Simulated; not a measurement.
The radon ion Rn77+, 9 electrons, occupied as [He] 2s2 2p5. Method: scalar-relativistic Kohn-Sham, LDA (Slater exchange, VWN5 correlation), spin-polarised, spherical densities, finite nucleus; open shells are filled with parallel spins first (spin-orbit coupling, left out, can overturn this in heavy ions); Fermi nuclear charge, rms radius 5.6915 fm; computed with a radial shooting solver on a logarithmic mesh with Libxc functionals.

Unscreened Slater integrals over Kohn-Sham orbitals (cm^-1). They are taken over the spin-up orbitals.

| integral | value |
|---|---|
| F0(2p,2p) | 3531500 |
| F2(2p,2p) | 1666700 |
| F0(2p,2s) | 3324900 |
| G1(2p,2s) | 1918900 |
| F0(2p,1s) | 4823100 |
| G1(2p,1s) | 927240 |
| F0(2s,2s) | 3199100 |
| F0(2s,1s) | 4563000 |
| G0(2s,1s) | 488470 |
| F0(1s,1s) | 1.3964e+07 |

Derived for the open shells (J is the average intra-shell exchange parameter used in DFT+U). 2p: J = F2/5 = 333300 cm^-1.

The calculation behind this took 0.07 s of wall time on one thread (processor not recorded).
